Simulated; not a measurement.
Program: an electronic-structure code. Geometries: PBE0-D4/def2-TZVP. ΔE: electronic, gas phase. CCSD(T)/CBS adds triple-zeta CCSD(T) − MP2 to the extrapolated MP2 energy (def2 sets, frozen cores). DFT in def2-TZVPP. B3LYP here is the variant with VWN-RPA as its local correlation; programs differ in this. Elements past krypton have def2 core potentials. For Ge, Te outer-core shells are correlated without core-valence functions, which leaves a few kJ/mol of doubt a bond. Scalar relativity is left out up to krypton. Each species was taken in one conformer, which may not be the lowest.

`NC[CH2][GeH3]` + `OC[TeH]` → `[GeH3][O]C[TeH]` + `CCN`  (ligand exchange at a Ge–C bond)

```json
{"level": "r2SCAN-D4", "ΔE (kJ/mol)": "-35.9"}
{"level": "PBE0-D4", "ΔE (kJ/mol)": "-30.8"}
{"level": "B3LYP-D4", "ΔE (kJ/mol)": "-40.6"}
{"level": "PBE", "ΔE (kJ/mol)": "-30.1"}
{"level": "PBE0", "ΔE (kJ/mol)": "-30.8"}
{"level": "SCS-MP2/def2-TZVPP", "ΔE (kJ/mol)": "-42.1"}
{"level": "HF/def2-QZVPP", "ΔE (kJ/mol)": "-54.5"}
{"level": "MP2/CBS(def2)", "ΔE (kJ/mol)": "-34.1"}
```

Task: What does CCSD(T)/CBS give? (Estimate.)

Result: The calculation gave: -33.7 kJ/mol. The listed levels differ from it by -2.2, 2.9, -6.9, 3.6, 2.9, -8.4, -20.8, -0.4 kJ/mol.

Largest T1 diagnostic among the species: 0.012.

In def2-TZVPP, CCSD(T) changes the Hartree–Fock value by +15.9 kJ/mol (the triples alone add +1.1 kJ/mol) and MP2 changes it by +15.5 kJ/mol.

CCSD(T)/CBS has its own doubt, a few kJ/mol and more with outer-core shells, so smaller differences from it don't rank the levels.

Wall-clock times of runs on species here (7 to 13 atoms): PBE0-D4/def2-TZVPP single point (4 runs), 1.2 to 2.9 s each; r2SCAN-D4/def2-TZVPP single point (4 runs), 2 to 4.4 s each; PBE0-D4/def2-TZVP relaxation (4 runs), 7.5 to 33 s each; CCSD(T)/def2-TZVPP single point (4 runs), 19 s to 3.4 min each. They ran on 2 to 4 threads of various Arm Neoverse and Intel Xeon processors (where recorded). Some hosts were shared, and the program was a development build.
